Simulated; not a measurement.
Input (PBE0/def2-TZVP):

Input:
```yaml
crystal:
  periodic: [false, false, false]
  atoms:
    - {symbol: Zr, position_ang: [-0.00160146, 0.33476045, 0.07585723]}
    - {symbol: O, position_ang: [1.02124892, -0.58141894, -1.00690186]}
    - {symbol: O, position_ang: [-1.01324159, -1.09238329, 0.62761572]}
basis:
  gaussian:
    orbitals: def2-TZVP
hamiltonian:
  xc: {name: PBE0}
total_charge: 1
magnetization: {spin_polarized: true, initial_magnetization: 1}
```

End of the output:

```
integrals: 0.03 GiB planned
701 factors; their error is unknown
mean field: 0.35 GiB planned
mean field evaluation 1: about -5334.3409 eV, gradient 8.9e1 eV
mean field evaluation 2: about -4930.1964 eV, gradient 2.6e2 eV
mean field evaluation 4: about -5353.6537 eV, gradient 5.0e1 eV
mean field evaluation 8: about -5363.6293 eV, gradient 3.3e-1 eV
mean field evaluation 16: about -5363.6636 eV, gradient 3.8e-3 eV
mean field evaluation 32: about -5363.4659 eV, gradient 1.7e0 eV
mean field -5363.66364811 eV, -197.1110034464 hartree, gradient 3.2e-5 eV, S^2 0.792325; 4 other end points of the search recorded, 0 dependent functions left out
reference -5363.66368947 eV, -197.1110049662 hartree; 14, 13 occupied and 88, 89 virtual orbitals, 701 factors
Total energy: -5363.66368947 eV, -197.1110049662 hartree
```

The spin state was set by rule; other spins were not relaxed.
